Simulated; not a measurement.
# Energy profile

The step: C₂H₇BO ([CH3][B]([CH3])[OH]) + HF → C₂H₆BF ([CH3][B]([CH3])[F]) + H₂O; bonds formed: B1–F6, O2–H5; bonds broken: B1–O2, H5–F6 (atoms numbered as in the saddle structure below).

B1  (0.095, -0.004, 0.113)
O2  (1.613, -0.156, 0.200)
C3  (-0.675, -1.291, 0.573)
C4  (-0.411, 0.932, -1.047)
H5  (1.292, 0.572, 1.153)
F6  (0.302, 0.970, 1.516)
H7  (2.056, 0.363, -0.479)
H8  (-0.701, -2.021, -0.243)
H9  (-1.712, -1.065, 0.833)
H10  (-0.206, -1.777, 1.432)
H11  (-0.377, 0.401, -2.005)
H12  (0.176, 1.850, -1.154)
H13  (-1.451, 1.227, -0.890)
(Å)

Electronic energies by CCSD(T) at an estimated basis limit (MP2 extrapolated from triple and quadruple zeta, plus CCSD(T) − MP2 in triple zeta), on PBE0-D4/def2-TZVP structures; C2H8BFO, singlet; no counterpoise correction. Computed with an electronic-structure code (basis: def2-TZVPP and def2-QZVPP); correlated methods freeze the cores. Extrapolation: Hartree–Fock as exp(−7.88 √X), correlation as X^−2.97.

(1) Give the profile in kcal/mol, counted from the separated reactants. (To be estimated.)

No T1 diagnostic of these runs exceeds 0.012.

Results:

(1) By the calculation:
```csv
point,kcal/mol
"separated: C2H7BO (linked as [CH3][B]([CH3])[OH]; B1, O2, C3, C4, H7, H8, H9, H10, H11, H12, H13; singlet) + HF (H5, F6; singlet)",0.00
start structure,-8.70
saddle,14.57
end structure,-6.36
"separated: C2H6BF (linked as [CH3][B]([CH3])[F]; B1, C3, C4, F6, H8, H9, H10, H11, H12, H13; singlet) + H2O (O2, H5, H7; singlet)",-2.46
```

Steps of this kind, hydrogen fluoride cutting a network bond, underlie vapour etching and the fluorination step of atomic layer etching.

For scale, one of the runs: CCSD(T)/def2-TZVPP, 267 basis functions, launched by `dft run in.yaml --threads 8 --pin off --events-out ev --progress --plain --max-ram 19148MiB`. The run took 2.1 min on 8 CPU threads of an Arm Neoverse V1 (shared host), with 7.4 GiB of host memory at its peak.
